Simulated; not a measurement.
`BC(F)BC`. Charge 0, multiplicity 1. All single points use the PBE0-D4/def2-TZVP geometry. It is one conformer, not always the lowest.

```xyz
12

B     0.659   -0.982   -1.309
C     1.116   -0.268   -0.021
F     2.437    0.171   -0.036
B     0.092    0.821    0.440
C    -1.395    0.494    0.752
H     1.364   -1.009   -2.271
H    -0.418   -1.499   -1.327
H     1.016   -1.046    0.767
H     0.500    1.943    0.541
H    -2.021    1.011    0.011
H    -1.662   -0.563    0.738
H    -1.688    0.928    1.714
```

(1) What is the dipole moment at r2SCAN/def2-TZVPP? (Estimate.)

(2) And with PBE, B3LYP, ωB97M-V? (An estimate is asked.)

(3) Give the Mulliken charges with r2SCAN, ωB97M-V, B3LYP in def2-TZVPP. (An estimate is asked.)

Results:

(1) The program gave: 2.21 D, with components (-2.04, -0.60, 0.61) D in this frame, pointing from negative to positive charge.

(2) The program gave: PBE 2.14 D, B3LYP 2.23 D, ωB97M-V 2.23 D.

(3) The program gave:
```tsv
atom	r2SCAN	ωB97M-V	B3LYP
B1	-0.08	-0.23	-0.16
C2	0.23	0.18	0.25
F3	-0.25	-0.24	-0.25
B4	0.00	-0.11	-0.06
C5	-0.22	-0.33	-0.29
H6	0.02	0.10	0.06
H7	0.02	0.09	0.05
H8	0.05	0.10	0.07
H9	0.02	0.10	0.05
H10	0.08	0.12	0.10
H11	0.06	0.10	0.09
H12	0.08	0.12	0.11
```

B3LYP here is the variant with VWN-RPA as its local correlation; programs differ in this.

Wall times of runs on this molecule (12 atoms): PBE0-D4/def2-TZVPP single point, 2.9 s; wB97M-V/def2-TZVPP single point, 14 s; PBE0-D4/def2-TZVP relaxation, 34 s. They ran on 4 threads of Arm Neoverse V1. The hosts were shared with other jobs. The program was a development build.
